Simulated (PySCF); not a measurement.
NP, triplet, geometry from GFN2-xTB (a higher spin typed on purpose: for a closed-shell molecule this is an excited state), with bond 2-1 at 1.4 times its length. Base run: CASSCF(2,4)/6-31G* in PySCF.

The PySCF input:
```python
from pyscf import gto, scf, mcscf
import numpy

mol = gto.M(
    atom='''
N    -0.00000000   -0.00000000   -1.04210898
P     0.00000000    0.00000000    1.09768812
''',
    basis='6-31g*',
    spin=2,
    verbose=4,
)

mf = scf.ROHF(mol)
mf.kernel()
mc = mcscf.CASSCF(mf, 4, 2)
mc.fix_spin_(ss=2.0)
mc.kernel()
occ = numpy.linalg.eigvalsh(mc.fcisolver.make_rdm1(mc.ci, mc.ncas, mc.nelecas))[::-1]
ss = mc.fcisolver.spin_square(mc.ci, mc.ncas, mc.nelecas)[0]
print('natural occupations', occ.round(4), ' <S^2>', round(ss, 4))
```

Variants of this job, named by their change:

| change | ΔE vs base (kcal/mol) | natural occupations | <S^2> of the state |
|---|---|---|---|
| base | 0.000 | 1.00 1.00 0.00 0.00 | 2.00 |
| correction = SC-NEVPT2 | -151.6 | 1.00 1.00 0.00 0.00 | 2.00 |
| state_average = 2 states | 7.50 | - | - |
| fix_spin_ = off | 0.000 | 1.00 1.00 0.00 0.00 | 2.00 |
| orbitals = fixed (CASCI); correction = SC-NEVPT2 | -172.2 | 1.00 1.00 0.00 0.00 | 2.00 |
| active space = 4 electrons, 6 orbitals | [?] | [?] | 2.00 |
| active space = 8 electrons, 8 orbitals | -117.3 | 1.98 1.84 1.28 1.28 0.72 0.72 0.17 0.01 | 2.00 |
| active space = 10 electrons, 8 orbitals | [?] | [?] | 2.00 |
| active space = 6 electrons, 7 orbitals | [?] | [?] | 2.00 |
| orbitals = fixed (CASCI) | 14.97 | 1.00 1.00 0.00 0.00 | 2.00 |
| solver = newton | -0.002 | 1.00 1.00 0.00 0.00 | 2.00 |

Question: Fill in the missing entries.

Answer: 
- active space = 4 electrons, 6 orbitals, ΔE vs base (kcal/mol): -75.6
- active space = 4 electrons, 6 orbitals, natural occupations: 1.24 1.24 0.76 0.76 0.00 0.00
- active space = 10 electrons, 8 orbitals, ΔE vs base (kcal/mol): -111.0
- active space = 10 electrons, 8 orbitals, natural occupations: 2.00 1.99 1.84 1.29 1.29 0.71 0.71 0.16
- active space = 6 electrons, 7 orbitals, ΔE vs base (kcal/mol): -108.7
- active space = 6 electrons, 7 orbitals, natural occupations: 1.83 1.28 1.28 0.72 0.72 0.16 0.00

Active orbitals are taken around the Fermi level unless the row says otherwise; CASSCF can end in different local minima, and two programs can end on different orbitals. State-averaged rows give the lowest state.

Open shells are given as the SCF converged; they aren't shown to be the lowest states, and a large step between rows can be another state.
